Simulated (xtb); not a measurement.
xtb input:

```bash
xtb mol.xyz --gfn 2 --sp --chrg -1 --uhf 0
```
mol.xyz:
```
5

B     -0.61983440     0.53918661    -0.87908408
H     -1.31278863     0.15274157    -1.78949853
O     -0.51638791     1.93167282    -0.84082765
H      0.05269730     2.13584912    -0.08487339
Se     0.24971667    -0.60111489     0.38224746
```

Task: What final total energy does it print?

Result: -9.81577 Eh (GFN2-xTB).

It need not be the lowest isomer of its formula. Whether it binds its extra electron was not tested at this geometry.
